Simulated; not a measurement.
`CB[C@@H]1O[C@@H]1N`, relaxed with RKS PBE-D4/def2-SVP from a rough embedded geometry. The force threshold is 0.03 eV/Å; the program also tests the step.

Total charge 0; spin multiplicity 1.

Start:

```xyz
14

C     0.168   -1.758   -1.004
B     1.090   -0.611   -0.359
C     0.632    0.945   -0.365
O     0.987    1.508    0.881
C    -0.437    1.417    0.498
N    -1.111    0.404    1.333
H    -0.758   -1.814   -0.343
H     0.699   -2.698   -0.953
H    -0.137   -1.491   -1.968
H     2.203   -0.920   -0.055
H     0.988    1.581   -1.175
H    -0.894    2.379    0.368
H    -1.382    0.872    2.267
H    -2.050    0.185    0.874
```

Question: By how much does the energy fall, and how many steps does the optimiser take? (Best estimate.)

Answer: Computed: 22.29 kcal/mol, in 23 steps, 2 of them rejected.

Question: Which bonds change most? (Best estimate.)

Answer: The calculation gave: B2–N6 from 2.956 to 1.748 Å; O4–C5 from 1.477 to 1.386 Å; C3–O4 from 1.413 to 1.488 Å; C1–H9 from 1.046 to 1.114 Å.

Question: Give the relaxed structure. (Best estimate.)

Answer: The calculation gave: 
```xyz
14

C    -0.034   -1.582   -0.857
B     0.592   -0.516    0.169
C     0.855    0.984   -0.419
O     0.940    1.910    0.743
C    -0.314    1.521    0.300
N    -0.725    0.268    1.009
H    -0.493   -2.455   -0.344
H     0.772   -1.993   -1.503
H    -0.797   -1.154   -1.547
H     1.398   -0.948    0.989
H     1.227    1.413   -1.364
H    -1.074    2.292    0.074
H    -0.705    0.352    2.037
H    -1.641   -0.094    0.711
```
